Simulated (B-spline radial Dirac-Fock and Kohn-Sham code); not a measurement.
# At⁵⁺: non-radiative channels of the 4p1/2 vacancy

System: astatine as At⁵⁺ in the configuration [Xe] 4f14 5d10 6s2, inside a Watson sphere of charge -5 and radius 3 Å (a model of the Madelung potential; inside it an electron's potential energy is raised by 24.0 eV).

The run's input, task.json:

```json
{"items": [{
  "Z": 85,
  "q": 5,
  "cfg": [[1, 0, 2], [2, 0, 2], [2, 1, 6], [3, 0, 2], [3, 1, 6], [3, 2, 10], [4, 0, 2], [4, 1, 6], [4, 2, 10], [4, 3, 14], [5, 0, 2], [5, 1, 6], [5, 2, 10], [6, 0, 2]],
  "A": 210,
  "rrms": 5.5391,
  "watson": [-5, 3.0],
  "do": ["binding", "quiet", "decay"],
  "holes": ["K", "L1", "L2", "L3", "M1", "M2", "M3", "M4", "M5", "N1", "N2", "N3", "N4", "N5", "N6", "N7"]
}]}
```

Run with: `python xray_run.py task.json out`

Model: independent-particle radiative and Coulomb Auger rates from relativistic LDA hole-state orbitals, with Dirac-Fock energies. Program: a radial atomic solver. Kinetic energies are configuration averages from the vacuum level; the two-hole energies are estimated from single-hole states.

| transition | kinetic energy (eV) | width (meV) | share (%) |
| --- | --- | --- | --- |
| N2-N3O4 | 44.87 | 145 | 1.1 |
| N2-N3O5 | 49.33 | 241 | 1.9 |
| N2-N4N6 | 92.39 | 1700 | 13.2 |
| N2-N4N7 | 95.65 | 3770 | 29.3 |
| N2-N4O1 | 107.9 | 698 | 5.4 |
| N2-N5N6 | 117.2 | 650 | 5.1 |
| N2-N5N7 | 125.7 | 174 | 1.4 |
| N2-N4O2 | 161.2 | 547 | 4.3 |
| N2-N5O2 | 188.4 | 454 | 3.5 |
| N2-N4O3 | 192.2 | 770 | 6.0 |
| N2-N4O4 | 272.2 | 404 | 3.1 |
| N2-N4O5 | 276.1 | 640 | 5.0 |
| N2-N6N7 | 421.2 | 255 | 2.0 |
| N2-N6O2 | 486.8 | 358 | 2.8 |
| N2-N7O2 | 492.9 | 559 | 4.3 |
| N2-N7O4 | 603.7 | 203 | 1.6 |

Coster-Kronig rates are the weakest part of this model and often come out 1.5 to 2.5 times too large. Super-Coster-Kronig decay this fast strains the one-particle picture, and such widths tend to come out too large. The listed channels hold 90 % of the non-radiative rate. Summed by principal shells, of 12.9 eV in all: NNN 51.4 %, NNO 44.6 %, NOO 2.2 %, NNP 1.7 %.

Values without a named source are computed, but for edge energies of neutral atoms, which are taken from tables.
